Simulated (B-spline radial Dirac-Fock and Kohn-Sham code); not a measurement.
# Subshell cross sections of Rf⁺, photon energy 3970 eV

System: the Rf⁺ ion, [Rn] 5f14 6d1 7s2 (predicted ground configuration).

The run's input, task.json:

```json
{"items": [{
  "Z": 104,
  "q": 1,
  "cfg": [[1, 0, 2], [2, 0, 2], [2, 1, 6], [3, 0, 2], [3, 1, 6], [3, 2, 10], [4, 0, 2], [4, 1, 6], [4, 2, 10], [4, 3, 14], [5, 0, 2], [5, 1, 6], [5, 2, 10], [5, 3, 14], [6, 0, 2], [6, 1, 6], [6, 2, 1], [7, 0, 2]],
  "A": 267,
  "rrms": 5.9532,
  "do": ["binding", "quiet", "photo", "scan"],
  "hv": [21.22, 32.3, 50.9, 68.2, 100, 800, 1010.0, 2000, 2984.4, 3970.0, 4000, 30000, 39400.0, 59318.2, 79100.0, 158000.0]
}]}
```

Launch: `python xray_run.py task.json out`

Method: independent-particle photoionisation in a Dirac-Hartree-Slater potential with a Latter tail, all multipoles, thresholds from Dirac-Fock ΔSCF. Computed with an atomic code on a B-spline grid. The asymmetry parameter β is from the dipole term alone. Kinetic energies are from the vacuum level. Open shells are spread statistically over j, without multiplet splitting.

The last column is dσ/dΩ = σ/(4π) · [1 − (β/2) P₂(cos θ)] at θ = 90° from the beam of unpolarised light.

```
subshell  electrons  binding (eV)  kinetic (eV)  σ (kb)     β  dσ/dΩ (kb/sr)
      4s          2        2283.8        1686.2    8.02  1.32          0.849
   4p1/2          2        2067.0        1903.0    8.71  1.35          0.927
   4p3/2          4        1593.8        2376.2    32.1  1.32           3.40
   4d3/2          4        1256.7        2713.3    40.9  1.16           4.20
   4d5/2          6        1174.7        2795.3    56.8  1.34           6.03
   4f5/2          6         729.7        3240.3    32.7  1.09           3.31
   4f7/2          8         707.0        3263.0    40.2  1.07           4.05
      5s          2         560.9        3409.1    2.72  1.44          0.295
   5p1/2          2         467.8        3502.2    2.93  1.61          0.327
   5p3/2          4         343.5        3626.5    8.85  1.49          0.967
   5d3/2          4         206.6        3763.4    8.98  1.33          0.952
   5d5/2          6         188.1        3781.9    12.2  1.44           1.32
   5f5/2          6         32.61        3937.4    4.31  1.14          0.441
   5f7/2          8         29.72        3940.3    5.18  1.11          0.526
      6s          2         95.99        3874.0   0.601  1.46         0.0654
   6p1/2          2         64.46        3905.5   0.557  1.65         0.0626
   6p3/2          4         42.86        3927.1    1.39  1.52          0.152
   6d3/2        0.4         13.24        3956.8  0.0678  1.36        0.00722
   6d5/2        0.6         12.57        3957.4  0.0849  1.46        0.00922
      7s          2         14.05        3955.9  0.0744  1.46        0.00808
```

Branching ratios of the spin-orbit partners (statistical value in brackets): 4p 3.69 (2.00), 4d 1.39 (1.50), 4f 1.23 (1.33), 5p 3.02 (2.00), 5d 1.36 (1.50), 5f 1.20 (1.33), 6p 2.49 (2.00), 6d 1.25 (1.50).
